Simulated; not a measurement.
A nudged elastic band was laid between two geometries of CH5BClN + H2O (12 atoms, charge 0, multiplicity 1).

All numbers below come from RHF/6-31G* in the program.

```
movable images  : 9
climbing image  : yes
spring          : 5.0 eV/Å²
optimiser       : quadratic models (default)
start path      : through a guess of the saddle point
force threshold : 0.05 eV/Å
iteration limit : 60
end points      : relaxed
```

Image 0:

```xyz
12
Properties=species:S:1:pos:R:3
B -0.050 0.457 0.205
C 0.001 0.523 1.779
H -0.968 0.347 2.240
H 0.693 -0.224 2.157
H 0.365 1.490 2.116
Cl 1.430 0.835 -0.741
N -1.189 0.098 -0.519
H -2.076 -0.019 -0.080
H -1.229 0.125 -1.515
O -0.089 -2.992 0.427
H -0.476 -2.318 -0.116
H -0.737 -3.189 1.089
```

Image 10:

```xyz
12
Properties=species:S:1:pos:R:3
B -0.113 -0.769 -1.270
C -0.054 -0.146 2.971
H -1.081 -0.451 3.140
H 0.510 -0.267 3.889
H -0.031 0.895 2.668
Cl 1.248 -0.385 -2.366
N -1.212 0.098 -1.240
H -2.006 -0.033 -0.653
H -1.256 0.915 -1.804
O 0.009 -1.893 -0.527
H -0.730 -2.075 0.037
H 0.390 -0.757 2.195
```

Q: What changes between the two ends?

A: Bonds broken: B1–C2, O10–H12. Bonds formed: B1–O10, C2–H12. CH5BClN + H2O becomes BClH3NO + CH4.

Q: What energy profile does the band end with?

A: The forces met the threshold. The highest image is number 4 of 0 to 10, 2.70 eV above the first end and 4.05 eV above the last; the last end lies 1.35 eV below the first. Neighbouring images differ by up to 2.7 eV, so the band resolves the path poorly. A vibrational analysis at the climbing image gives one clearly imaginary mode, 2006i cm⁻¹: a first-order saddle point. The orbitals stay closed-shell, which can raise the energy where a bond breaks towards radicals; this wasn't checked here.

```json
{"image": "0", "path coordinate (Å)": "0.00", "energy (eV)": "0.00", "B1–C2 (Å)": "1.58", "O10–H12 (Å)": "0.95", "B1–O10 (Å)": "3.46"}
{"image": "1", "path coordinate (Å)": "0.82", "energy (eV)": "0.02", "B1–C2 (Å)": "1.58", "O10–H12 (Å)": "0.95", "B1–O10 (Å)": "3.25"}
{"image": "2", "path coordinate (Å)": "1.64", "energy (eV)": "0.16", "B1–C2 (Å)": "1.58", "O10–H12 (Å)": "0.95", "B1–O10 (Å)": "2.65"}
{"image": "3", "path coordinate (Å)": "2.46", "energy (eV)": "0.80", "B1–C2 (Å)": "1.62", "O10–H12 (Å)": "0.95", "B1–O10 (Å)": "1.87"}
{"image": "4", "path coordinate (Å)": "3.28", "energy (eV)": "2.70", "B1–C2 (Å)": "1.86", "O10–H12 (Å)": "1.20", "B1–O10 (Å)": "1.54"}
{"image": "5", "path coordinate (Å)": "4.04", "energy (eV)": "0.03", "B1–C2 (Å)": "2.48", "O10–H12 (Å)": "1.78", "B1–O10 (Å)": "1.37"}
{"image": "6", "path coordinate (Å)": "4.80", "energy (eV)": "-1.03", "B1–C2 (Å)": "2.98", "O10–H12 (Å)": "2.20", "B1–O10 (Å)": "1.35"}
{"image": "7", "path coordinate (Å)": "5.56", "energy (eV)": "-1.29", "B1–C2 (Å)": "3.41", "O10–H12 (Å)": "2.64", "B1–O10 (Å)": "1.35"}
{"image": "8", "path coordinate (Å)": "6.31", "energy (eV)": "-1.34", "B1–C2 (Å)": "3.82", "O10–H12 (Å)": "3.00", "B1–O10 (Å)": "1.35"}
{"image": "9", "path coordinate (Å)": "7.07", "energy (eV)": "-1.34", "B1–C2 (Å)": "4.08", "O10–H12 (Å)": "3.02", "B1–O10 (Å)": "1.35"}
{"image": "10", "path coordinate (Å)": "7.83", "energy (eV)": "-1.35", "B1–C2 (Å)": "4.29", "O10–H12 (Å)": "2.97", "B1–O10 (Å)": "1.35"}
```

Q: What is the geometry of the highest image?

A: 
```xyz
12
Properties=species:S:1:pos:R:3
B -0.043 -0.449 0.028
C -0.132 -0.048 1.847
H -1.087 -0.193 2.346
H 0.675 -0.280 2.539
H -0.043 1.008 1.629
Cl 1.485 0.275 -0.658
N -1.282 -0.101 -0.644
H -2.119 -0.035 -0.104
H -1.237 0.640 -1.310
O 0.129 -1.967 0.242
H -0.635 -2.414 -0.108
H -0.035 -1.304 1.234
```

Time of the run: 8.2 min on 1 thread of Arm Neoverse V1 (shared host), peak memory 0.18 GiB.
